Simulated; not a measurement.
`CC[SiH](N)F` + H₂ → `CC[SiH2]F` + NH₃  (hydrogenolysis of the Si–N bond)

Gas-phase electronic energies from the program, PBE0-D4/def2-TZVP geometries. CCSD(T)/CBS adds triple-zeta CCSD(T) − MP2 to the extrapolated MP2 energy (def2 sets, frozen cores). This one scheme is used for every species. DFT in def2-TZVPP. One conformer a species, not always the lowest.

`CC[SiH](N)F`:

Cartesian coordinates in Å:
```
C -0.952 -0.463 1.632
C -0.621 0.403 0.418
Si 0.817 -0.221 -0.582
N 1.019 0.731 -1.977
F 0.520 -1.771 -0.903
H -1.201 -1.484 1.334
H -1.801 -0.063 2.190
H -0.106 -0.523 2.321
H -0.394 1.430 0.724
H -1.492 0.472 -0.246
H 2.108 -0.220 0.149
H 0.236 1.013 -2.544
H 1.868 0.695 -2.516
```

H₂:

```xyz
2

H    -0.213   -0.276    0.134
H     0.213    0.276   -0.134
```

`CC[SiH2]F`:

```xyz
11

C    -1.197    0.467   -0.606
C     0.077    0.676    0.208
Si    1.104   -0.860    0.413
F     0.235   -1.984    1.161
H    -1.851   -0.271   -0.136
H    -1.765    1.395   -0.707
H    -0.972    0.108   -1.614
H     0.718    1.433   -0.263
H    -0.160    1.065    1.205
H     1.501   -1.423   -0.904
H     2.311   -0.606    1.242
```

NH₃:

```xyz
4

N     0.188    0.051   -0.203
H     0.048    0.860    0.389
H    -0.716   -0.200   -0.583
H     0.480   -0.710    0.398
```

```json
{"level": "PBE-D4", "ΔE (kcal/mol)": "12.0", "difference from CCSD(T)/CBS": "-0.5"}
{"level": "PBE0-D4", "ΔE (kcal/mol)": "11.8", "difference from CCSD(T)/CBS": "-0.7"}
{"level": "r2SCANh-D4", "ΔE (kcal/mol)": "13.2", "difference from CCSD(T)/CBS": "0.7"}
{"level": "PBE", "ΔE (kcal/mol)": "10.8", "difference from CCSD(T)/CBS": "-1.7"}
{"level": "LC-ωPBE", "ΔE (kcal/mol)": "11.7", "difference from CCSD(T)/CBS": "-0.8"}
{"level": "RPA@PBE/def2-TZVPP", "ΔE (kcal/mol)": "10.9", "difference from CCSD(T)/CBS": "-1.6"}
{"level": "CCSD/def2-SVP", "ΔE (kcal/mol)": "9.4", "difference from CCSD(T)/CBS": "-3.1"}
{"level": "HF/def2-TZVPP", "ΔE (kcal/mol)": "9.0", "difference from CCSD(T)/CBS": "-3.5"}
{"level": "MP2/def2-QZVPP", "ΔE (kcal/mol)": "13.8", "difference from CCSD(T)/CBS": "1.3"}
{"level": "CCSD/CBS(def2)", "ΔE (kcal/mol)": "11.8", "difference from CCSD(T)/CBS": "-0.7"}
{"level": "CCSD(T)/CBS", "ΔE (kcal/mol)": "12.5", "difference from CCSD(T)/CBS": "0"}
```

Largest T1 diagnostic among the species: 0.010.

The D4 term adds +1.9 kcal/mol with B3LYP and +1.1 kcal/mol with PBE0; it sums over pairs of atoms, weighted by their polarisabilities, and B3LYP, whose exchange is more repulsive, gets the larger term. At CCSD(T), def2-SVP lies −2.7 kcal/mol from the extrapolated value and def2-TZVPP −0.5 kcal/mol.

CCSD(T)/CBS has its own doubt, a few kJ/mol and more with outer-core shells, so smaller differences from it don't rank the levels.

B3LYP here is the variant with VWN-RPA as its local correlation; programs differ in this.

Wall times of runs on species here (2 to 13 atoms): PBE0-D4/def2-TZVPP single point (4 runs), 0.05 to 3.2 s each on 2 to 4 threads; CCSD(T)/def2-SVP single point (4 runs), 0.1 to 7 s each on 2 to 4 threads; r2SCANh-D4/def2-TZVPP single point (4 runs), 0.2 to 6 s each on 2 to 4 threads; CCSD(T)/def2-TZVPP single point (4 runs), 0.1 s to 4.3 min each on 2 to 4 threads, plus one NVIDIA H100 GPU for one of the runs; PBE0-D4/def2-TZVP relaxation (4 runs), 0.15 to 30 s each on 2 to 4 threads, plus one NVIDIA H100 GPU for one of the runs; PBE0-D4/def2-TZVP vibrational analysis (4 runs), 0.15 s to 3.1 min each on 2 to 4 threads, plus one NVIDIA H100 GPU for one of the runs. They ran on AMD EPYC 7R13 or Arm Neoverse V2 (where recorded). Some hosts and some GPUs were shared with other jobs. The program was a development build.
